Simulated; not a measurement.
Polarisability of neutral dubnium, [Rn] 5f14 6d3 7s2, at imaginary frequency. Calculated with a radial shooting solver on a logarithmic mesh with Libxc functionals: scalar-relativistic Kohn-Sham, exchange-only LDA, spin-unpolarised, spherical densities, finite nucleus; Fermi nuclear charge, rms radius 5.96 fm (estimated from 0.836 A^(1/3) + 0.57 fm). Response by self-consistent Sternheimer equations with the Hartree and adiabatic exchange-only LDA kernel, the relativistic mass of each level held fixed and spin-orbit coupling left out.

w (hartree)  alpha1(iw) (bohr^3)
0.00266                    93.54
0.0143                     91.77
0.0360                     84.19
0.0697                     71.31
0.118                      57.53
0.186                      43.95
0.280                      31.40
0.413                      21.15
0.605                      13.67
0.892                      8.566
1.35                       5.184
2.12                       2.946
3.59                       1.481
6.94                      0.5777
17.5                      0.1298

Static values: alpha1 = 93.61 bohr^3 (13.87 angstrom^3; uncoupled 204.0). C6 = 1166, triple-dipole C9 = 69540 atomic units. One-pole (London) frequency 4 C6 / (3 alpha1^2) = 0.177 hartree, against 0.078 for minus the highest occupied eigenvalue. Recommended static value: 42 bohr^3 (Schwerdtfeger and Nagle, 2023 table).

Beside tabulated values, note that spin-unpolarised runs miss the spin-polarisation part of the exchange energy of open shells.

Time and hardware: the run behind this took 1.4 s on one thread (processor not recorded).
